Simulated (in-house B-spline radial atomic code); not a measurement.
Whole-atom quantities along the 71-electron series, configuration [Xe] 4f14 5d3. Breit and QED terms are first order and not part of the total energy; the density at the nucleus is averaged over the nuclear charge. Computed with a B-spline radial code for spherical atoms: Dirac-Hartree-Fock, average of the configuration, finite nuclei.

For ions that NIST doesn't list, the configuration is carried over from the isoelectronic series.

```csv
ion,Z,E/Z² (Eh),Σ<r²> (bohr²),n(0)/Z³ (bohr⁻³),Lamb diamagnetic shielding (ppm),repulsion over attraction,Breit energy (eV),vacuum polarisation (eV),Dirac less non-relativistic energy (Eh)
Hs37+,108,-3.6171,6.1781,16.371,18346,0.10103,1808.75,-605.95,-5282.91
Mt38+,109,-3.6387,5.9826,17.259,18700.7,0.099676,1874.91,-646.71,-5540.37
Ds39+,110,-3.6606,5.7958,18.259,19066.1,0.098314,1943.36,-690.73,-5809.96
Rg40+,111,-3.6829,5.6173,19.421,19443.4,0.096944,2014.26,-738.56,-6092.73
Cn41+,112,-3.7055,5.4465,20.611,19831.3,0.095577,2087.56,-789.64,-6387.94
Fl43+,114,-3.7518,5.1263,23.285,20644,0.092836,2242.03,-903.89,-7020.06
Mc44+,115,-3.7756,4.976,24.839,21071.4,0.091457,2323.53,-968.15,-7358.94
Lv45+,116,-3.7998,4.8319,26.434,21512.1,0.090081,2407.91,-1036.87,-7712.87
Ts46+,117,-3.8245,4.6936,28.21,21969.2,0.088697,2495.5,-1111.44,-8084.03
Og47+,118,-3.8496,4.5606,30.127,22442.9,0.087309,2586.41,-1191.99,-8472.79
```

Task: With what power of Z does the column «Dirac less non-relativistic energy (Eh)» change over this range?

Result: A fit of the logarithm of its size against log Z from Z = 108 to 118 has slope 5.33. An unscreened hydrogenic electron would give 4 at low Z; screening makes the apparent power larger near the neutral end, and relativity raises it again at high Z.

Cost: 20 timed runs behind this took 0.07 to 1.9 s of wall time each (median 0.47 s), on one thread (processor not recorded).
